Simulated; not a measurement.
`C[SiH](O)O[SiH](O)O` + `O[SiH](S)Cl` → `O[SiH](O)S[SiH](O)Cl` + `C[SiH](O)O`  (ligand exchange at the Si–O bond)

Computed with an electronic-structure code on PBE0-D4/def2-TZVP structures; ΔE is electronic, products minus reactants. CCSD(T)/CBS is the MP2 limit (def2-TZVPP, def2-QZVPP) plus CCSD(T) − MP2 in def2-TZVPP, frozen cores. Functionals use def2-TZVPP. B3LYP here is the variant with VWN-RPA as its local correlation; programs differ in this. Each species was taken in one conformer, which may not be the lowest.

```csv
level,ΔE (kJ/mol)
ωB97M-V,66.0
B2PLYP,71.1
B3LYP,72.6
MP2/def2-TZVPP,64.2
CCSD/def2-TZVPP,75.2
HF/def2-QZVPP,92.4
SCS-MP2/def2-QZVPP,69.1
CCSD/CBS(def2),71.1
```

(1) What does CCSD(T)/CBS give? (Estimate.)

Largest T1 diagnostic among the species: 0.012.

Answers

(1) Computed: +66.2 kJ/mol. The listed levels differ from it by -0.2, 4.9, 6.4, -2.0, 9.0, 26.2, 2.9, 4.9 kJ/mol.

From PBE to PBE0 (25 % exact exchange), in def2-TZVPP and without D4, ΔE moves by +6.4 kJ/mol. The D4 term adds −5.7 kJ/mol with B3LYP and −2.9 kJ/mol with PBE0; it sums over pairs of atoms, weighted by their polarisabilities, and B3LYP, whose exchange is more repulsive, gets the larger term.

CCSD(T)/CBS has its own doubt, a few kJ/mol and more with outer-core shells, so smaller differences from it don't rank the levels.

Wall times of runs on species here (7 to 15 atoms): PBE0-D4/def2-TZVPP single point (4 runs), 1.9 to 13 s each on 2 threads, plus one NVIDIA H100 GPU for 2 of the runs; PBE0-D4/def2-TZVP vibrational analysis (2 runs), 1.8 to 1.9 min each on 2 threads. They ran on AMD EPYC 7R13 or Arm Neoverse V1 (where recorded). Some hosts and some GPUs were shared with other jobs. The program was a development build.
